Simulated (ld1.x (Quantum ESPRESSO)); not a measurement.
## Building the PAW potential for iron (LDA (PZ), scalar-relativistic).

iron, PAW, made with ld1.x (Quantum ESPRESSO) 7.5 (LDA (PZ), scalar-relativistic). Core [Ne], reference 3s2 3p6 3d6 4s2 4p0. Waves: 3s (bound): rcut 1.35, rcutus 1.65 bohr; 4s (bound): rcut 1.35, rcutus 1.65 bohr; 3p (bound): rcut 1.20, rcutus 1.40 bohr; 4p (bound, empty): rcut 1.20, rcutus 1.40 bohr; 3d (bound): rcut 0.85, rcutus 1.00 bohr; 3d channel at 0.35 Ry: rcut 0.85, rcutus 1.00 bohr. Local part: all-electron potential smoothed inside 0.98 bohr (lloc = -1). Core correction: Bessel-smoothed model core, default radius (core density twice the valence density). Augmentation charge: PSQ, inside the norm-conserving radii.

All-electron outer shells of the reference configuration (LDA (PZ), scalar-relativistic, ld1.x):

```tsv
shell	level (eV)	outermost node (bohr)	outermost maximum (bohr)
2s	-817.90	0.08	0.22
2p	-698.00	–	0.18
3s	-93.51	0.33	0.70
3p	-59.93	0.30	0.72
3d	-7.75	–	0.71
4s	-5.49	1.01	2.38
4p	-1.44	1.10	3.29
```

Calculated quality:

```
Configuration tests                       : 1 of 9 tests not solved or not reliable; not counted: 3s2 3p6 3d4 4s0 4p0 (solver errors, printed error -2194 eV)
Lowest eigenvalue of the overlap operator : -0.77 (p channel); it is negative, so in a basis up to 400 Ry S is not positive definite and the file is unfit for use
Density cutoff estimated by the generator : 717 Ry
```

The ghost test of this file was not conclusive. Its overlap operator is not positive definite in a basis up to 400 Ry (lowest eigenvalue s -0.07, p -0.77), so the file is unfit for use: the generalised eigenproblem breaks down once the basis is large enough, and its test numbers describe a broken file.

Generation and tests took about 3.5 s on one core of a shared server CPU.
